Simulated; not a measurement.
Exchange energies: the exact (Fock) value of the Kohn-Sham orbitals and density-functional approximations, in hartree. Species: Ca [Ar] 4s2; Rb4+ [Ar] 3d10 4s2 4p3; Bh [Rn] 5f14 6d5 7s2; Mo [Kr] 4d5 5s1. All-electron calculation, non-relativistic Kohn-Sham, exchange-only LDA, spin-polarised, spherical densities, point nucleus. Program: a radial shooting solver on a logarithmic mesh with Libxc functionals. Every spin shell is full or empty, so the densities are truly spherical. Functionals are evaluated on that one density, not self-consistently.

functional        Ca      Rb4+        Bh        Mo
exact       -35.0987  -96.3790  -552.857  -119.645
LDA          -32.523   -91.077   -534.48   -113.48
B88          -35.112   -96.458   -553.13   -119.75
PBE          -34.935   -95.995   -551.05   -119.19
G96          -35.149   -96.721   -555.50   -120.11
EV93         -35.415   -96.396   -549.66   -119.49
APBE         -35.314   -96.798   -553.89   -120.14
TPSS         -35.164   -96.278   -550.13   -119.46
revTPSS      -34.910   -95.605   -547.99   -118.65
MS2          -35.103   -95.963   -549.08   -119.08
Tao-Mo       -35.023   -95.733   -548.30   -118.80
MVS          -35.025   -96.419   -552.96   -119.73

Cost: 4 timed runs behind this needed 0.3 to 0.69 s of wall time each, on one thread (processor not recorded).
